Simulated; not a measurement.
`FC1([SeH])C[SiH2]1` + `[AlH2]/[N]=C\[SiH3]` → `[AlH2]/[N]=C\[SeH]` + `FC1([SiH3])C[SiH2]1` at 700 K and 1 bar (redistribution).

Isolated molecules relaxed with PBE0-D4/def2-TZVP; ΔE leaves out vibrations. CBS: MP2 limit from def2 TZ/QZ plus the TZ coupled-cluster correction, frozen cores. Double bonds are as drawn, so ΔE can hold a change between cis and trans. For Se outer-core shells are correlated without core-valence functions, which leaves a few kJ/mol of doubt a bond. Scalar relativity is left out up to krypton. One conformer a species, not always the lowest.

```tsv
species	CCSD(T)/CBS energy (Eh)	H − E (kJ/mol)	S (J/(mol·K))
`FC1([SeH])C[SiH2]1`	-2868.62362	235.8	463.4
`[AlH2]/[N]=C\[SiH3]`	-627.42847	232.0	465.7
`[AlH2]/[N]=C\[SeH]`	-2737.86550	178.3	441.6
`FC1([SiH3])C[SiH2]1`	-758.19921	290.2	485.5
```

H − E and S are ideal-gas, rigid-rotor, harmonic terms from PBE0-D4/def2-TZVP, for one conformer and one mirror image of each species. 1 Eh = 2625.50 kJ/mol, R = 8.31446 J/(mol·K).

Question: By hand: ΔE, ΔH, ΔS and ΔG.

Answer: ΔE = (-2737.86550) + (-758.19921) − (-2868.62362) − (-627.42847) = -0.01262 Eh = -33.1 kJ/mol. Δ(H − E) = 178.3 + 290.2 − 235.8 − 232.0 = 0.7, so ΔH = -32.4 kJ/mol. ΔS = 441.6 + 485.5 − 463.4 − 465.7 = -2.0 J/(mol·K). ΔG = -32.4 − 700 × (-2.0)/1000 = -31.0 kJ/mol.

Question: By hand: the equilibrium constant, and the temperature at which ΔG would vanish if ΔH and ΔS stayed fixed.

Answer: log₁₀ K = −ΔG/(RT ln 10) = 2.3. ΔG = 0 at ΔH/ΔS = 16200 K, far beyond where these terms or the molecules hold.

The number of gas molecules stays the same, so ΔS is small and ΔH decides. A doubt of 5 kJ/mol in ΔE shifts log₁₀ K by 0.4 here. Other conformers and mirror images would add mixing entropy, several J/(mol·K) or more a flexible species. These are equilibria of isolated gas molecules and say nothing of rates. Largest T1 diagnostic: 0.015 (customary marks: 0.02 for closed shells, 0.045 for open ones).

Wall times of runs on species here (8 to 12 atoms): PBE0-D4/def2-TZVP relaxation (4 runs), 36 s to 1.7 min each; PBE0-D4/def2-TZVP vibrational analysis (4 runs), 2.8 to 3.4 min each. They ran on 2 to 4 threads of Arm Neoverse V1 or Arm Neoverse V2 (where recorded). Some hosts were shared, so the times are rough. The program was a development build.
